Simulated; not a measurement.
O2+, configuration 1s1.75 2s2 2p2 3s0.25 (fractional occupations, a model configuration).

All-electron calculation, non-relativistic Kohn-Sham, BLYP, spin-unpolarised, spherical densities, point nucleus. Program: a radial shooting solver on a logarithmic mesh with Libxc functionals.

Energy parts (eV):
total: -1853.207
kinetic: 1849.310
electron-nucleus: -4185.051
Hartree: 667.011
exchange-correlation: -184.476

Orbitals (lengths in bohr, moments of r in powers of bohr; r(max) is where P^2 peaks):
1s: occ. 1.75; eigenvalue (eV) -578.8745; r(max) 0.1284
2s: occ. 2; eigenvalue (eV) -62.3389; r(max) 0.8105
2p: occ. 2; eigenvalue (eV) -47.7124; r(max) 0.7063
3s: occ. 0.25; eigenvalue (eV) -16.0269; r(max) 2.714
3p: occ. 0; eigenvalue (eV) -12.9054; r(max) 2.942
3d: occ. 0; eigenvalue (eV) -9.2052; r(max) 3.040

The highest occupied level is 3s at -16.027 eV. Virial ratio -V/T = 2.00211.

Time and hardware: the run behind this took 0.05 s (wall time) on one thread (processor not recorded).
